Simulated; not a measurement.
The numbers below are computed, except where a source is named.
Tm4+, 65 electrons, occupied as [Xe] 4f(5/2: 6, 7/2: 4) 6s1 (not the ground configuration).

Level of theory: Dirac Kohn-Sham, relativistic LDA (MacDonald-Vosko exchange, VWN5 correlation), spin-unpolarised, spherical densities, finite nucleus; Fermi nuclear charge, rms radius 5.2256 fm (a radial shooting solver on a logarithmic mesh with Libxc functionals).

Energy parts (eV):
part                      energy
total                 -368537.13
kinetic                406575.70
electron-nucleus      -908745.55
Hartree                140456.33
exchange-correlation    -6823.61

Orbitals (lengths in bohr, moments of r in powers of bohr; <r^-3> diverges for s and p1/2; r(90%) holds 90 % of the orbital's charge):
orbital  occ.  eigenvalue (eV)  r(90%)      <r^2>  <r^-3>
1s1/2       2        -58873.72  0.0365  0.0005532       -
2s1/2       2        -9998.394   0.132   0.008519       -
2p1/2       2        -9543.965   0.116   0.006127       -
2p3/2       4        -8575.753   0.126   0.007340   12710
3s1/2       2        -2303.791   0.325    0.05611       -
3p1/2       2        -2101.728   0.317    0.05178       -
3p3/2       4        -1897.209   0.336    0.05856    2790
3d3/2       4        -1549.287   0.308    0.04593   477.6
3d5/2       6        -1504.364   0.314    0.04781   416.0
4s1/2       2        -509.0256   0.715     0.2796       -
4p1/2       2        -427.3367   0.735     0.2904       -
4p3/2       4        -380.3978   0.780     0.3271   640.8
4d3/2       4        -244.9461   0.839     0.3628   95.04
4d5/2       6        -236.2645   0.855     0.3768   81.33
5s1/2       2        -109.2159    1.66      1.516       -
5p1/2       2         -84.7931    1.84      1.817       -
5p3/2       4         -77.4140    1.95      2.059   100.2
4f5/2       6         -70.0651    1.13     0.5761   13.80
4f7/2       4         -68.6383    1.14     0.5910   13.26
6s1/2       1         -37.0383    3.65      7.488       -

The highest occupied level is 6s1/2 at -37.038 eV. Summed over all electrons, <r^2> = 35.35 bohr^2, which gives a Langevin (diamagnetic) susceptibility term of -28 x 10^-6 cm^3/mol. The density falls to 0.001 e/bohr^3 at r = 3.70 bohr. The electron density at the nucleus is 9.368e+05 e/bohr^3.

Time and hardware: the calculation behind this took 0.23 s of wall time on one thread (processor not recorded).
